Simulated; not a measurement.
The structure below was handed to an optimiser as a first guess. FH5O2Si2 (intended: SMILES O[Si](O)(F)[SiH3]), force-field geometry of the drawing.

```xyz
10

O     -1.3095    -1.0544     1.1520
Si    -0.7641    -0.3500    -0.3157
O     -1.5909     1.1298    -0.5884
F     -1.0750    -1.4070    -1.5919
Si     1.4347     0.0304    -0.1938
H     -1.0843    -0.3893     1.8504
H     -1.3533     1.6985     0.1868
H      1.8972     0.6298    -1.4542
H      2.1381    -1.2401     0.0358
H      1.7071     0.9522     0.9189
```
Charge 0, spin multiplicity 1.

Task: Does this structure survive relaxation with PBE0/def2-TZVP, restricted, and what comes out?

Result: After 11 energy evaluations the energy has fallen by 13.9 kcal/mol and the intended bonds are there. The end point (Cs): first-order saddle, 185i cm⁻¹. The lowest imaginary mode moves mainly H7, H6. The symmetry of the start probably held the run here.
Pushed off the saddle, the structure relaxes by a further 3.10 kcal/mol and now the bonds are those of the previous point (now against before: another conformation, F–Si–O–H torsions 38/79° against 172°). The end point (C1): minimum.

Final geometry:
Distances (Å): O1–Si2 1.637, O1–H6 0.958, Si2–O3 1.625, Si2–F4 1.602, Si2–Si5 2.334, O3–H7 0.960, Si5–H8 1.486, Si5–H9 1.488, Si5–H10 1.486; angles (°): Si2–O1–H6 118.1, O1–Si2–O3 107.7, O1–Si2–F4 106.8, O1–Si2–Si5 115.0, O3–Si2–F4 110.9, O3–Si2–Si5 108.3, F4–Si2–Si5 108.1, Si2–O3–H7 118.3, Si2–Si5–H8 110.7, Si2–Si5–H9 109.1, Si2–Si5–H10 110.0, H8–Si5–H9 108.9, H8–Si5–H10 109.4, H9–Si5–H10 108.8.

Bonds are judged by distance (1.2 times the sum of covalent radii, 1.32 for bridging hydrogen, 1.5 where pieces are held stiffly; atoms across a flat four-ring of two O, N, S or halogen bridges, and doubly bridged s-block atoms, are not joined).
